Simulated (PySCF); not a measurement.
Someone meant to run PySCF with MP2/def2-SVP on H₂S₂, charge -1, doublet, at the geometry of the source list (a state made from the parent by changing its charge; the spin is typed, not shown lowest) (in this run its highest filled SCF level lies above zero, so its values depend strongly on the basis, on diffuse functions most of all).

The PySCF input:
```python
from pyscf import gto, scf, mp

mol = gto.Mole()
mol.atom = '''
    S    -0.901900    0.443900    0.487000
    S     0.900200    0.457200   -0.477800
    H    -1.530600   -0.450500   -0.292300
    H     1.532400   -0.450600    0.283100
'''
mol.basis = 'def2-svp'
mol.charge = -1
mol.spin = 1
mol.verbose = 4
mol.build()

mf = scf.UHF(mol)
mf.kernel()

pt = mp.MP2(mf, frozen=18)
pt.kernel()
print('E(MP2) = %.10f' % pt.e_tot)
```

It wrote (shortened):

```

******** <class 'pyscf.scf.uhf.UHF'> ********
method = UHF
initial guess = minao
damping factor = 0
level_shift factor = 0
DIIS = <class 'pyscf.scf.diis.CDIIS'>
diis_start_cycle = 1
diis_space = 8
diis_damp = 0
SCF conv_tol = 1e-09
SCF conv_tol_grad = None
SCF max_cycles = 50
direct_scf = True
direct_scf_tol = 1e-13
number electrons alpha = 18  beta = 17
Set gradient conv threshold to 3.16228e-05
init E= -795.972991730124

cycle= 1 E= -795.8182986196  delta_E= 0.155  |g|= 0.228  |ddm|= 2.43
cycle= 2 E= -795.856575590946  delta_E= -0.0383  |g|= 0.0809  |ddm|= 0.677
cycle= 3 E= -795.860532092448  delta_E= -0.00396  |g|= 0.021  |ddm|= 0.183
cycle= 4 E= -795.861088256898  delta_E= -0.000556  |g|= 0.00609  |ddm|= 0.0484
cycle= 5 E= -795.861140453727  delta_E= -5.22e-05  |g|= 0.00209  |ddm|= 0.0176
cycle= 6 E= -795.861148003281  delta_E= -7.55e-06  |g|= 0.000851  |ddm|= 0.00542
cycle= 7 E= -795.861149598113  delta_E= -1.59e-06  |g|= 0.000321  |ddm|= 0.00281
cycle= 8 E= -795.861149867785  delta_E= -2.7e-07  |g|= 0.000154  |ddm|= 0.00138
cycle= 9 E= -795.861149953537  delta_E= -8.58e-08  |g|= 6.74e-05  |ddm|= 0.00126
cycle= 10 E= -795.861149975323  delta_E= -2.18e-08  |g|= 3.08e-05  |ddm|= 0.00107
cycle= 11 E= -795.861149980738  delta_E= -5.42e-09  |g|= 1.51e-05  |ddm|= 0.000649
cycle= 12 E= -795.861149982389  delta_E= -1.65e-09  |g|= 8.33e-06  |ddm|= 0.000377
cycle= 13 E= -795.861149983032  delta_E= -6.43e-10  |g|= 4.22e-06  |ddm|= 0.000279
Extra cycle  E= -795.861149983091  delta_E= -5.91e-11  |g|= 3.36e-06  |ddm|= 4.12e-05
converged SCF energy = -795.861149983091  <S^2> = 0.76314307  2S+1 = 2.0131002

******** <class 'pyscf.mp.ump2.UMP2'> ********
nocc = (np.int64(0), np.int64(-1)), nmo = (28, 28)
frozen orbitals 18
Traceback (most recent call last):
  File "input.py", line 20, in <module>
    pt.kernel()
  File "site-packages/pyscf/mp/mp2.py", line 639, in kernel
  File "site-packages/pyscf/mp/ump2.py", line 489, in init_amps
  File "site-packages/pyscf/mp/ump2.py", line 57, in kernel
ValueError: negative dimensions are not allowed
```

Task: Diagnose this run.

Result: `frozen` counts orbitals, not electrons. `frozen=18` takes 18 orbitals from each spin, but only 18 alpha and 17 beta orbitals are occupied, which leaves nocc = (0, -1). The run stops with an error: `ValueError: negative dimensions are not allowed`. Mend: give the number of core orbitals, or none as in the mended run.
```diff
-pt = mp.MP2(mf, frozen=18)
+pt = mp.MP2(mf)
 pt.kernel()
```
The mended run converges to -796.15087 Eh.
